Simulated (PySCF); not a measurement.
## Levels of Cm⁹³⁺ from EOM-EA-GCCSD

Reference: closed-shell Cm⁹⁴⁺, 1s2; one electron is added. Calculated with PySCF 2.14, two-component X2C-1e with screened spin-orbit coupling, an uncontracted even-tempered set (15 s from 44 bohr⁻², ratio 2.6; 13 p from 58 bohr⁻², ratio 2.6; 6 d from 59 bohr⁻², ratio 2.8; 3 f from 2500 bohr⁻², ratio 2.8); frozen nothing; the 26 highest virtual spinors dropped; of the others 56 kept and the rest restored at second order. No Breit or QED terms. Binding energies in eV.

| level | Koopmans | second order | EOM-CCSD |
| --- | --- | --- | --- |
| 2s1/2 | 36559.8 | 36560.2 | 36560.2 |
| 2p1/2 | 36283.8 | 36284.5 | 36284.5 |
| 2p3/2 | 31047.4 | 31047.8 | 31047.8 |

Electric-dipole lines between these computed levels:

```
lower  upper  ΔE (eV)  vacuum wavelength (nm)
2s1/2  2p1/2   275.71                   4.497
2s1/2  2p3/2   5512.4                  0.2249
```

For comparison, the ionisation energy of Cm⁹³⁺ is 36493 ± 0.9 eV (theoretical estimate listed by NIST; NIST Atomic Spectra Database, ionization energies).

Only part of the computed levels is shown.
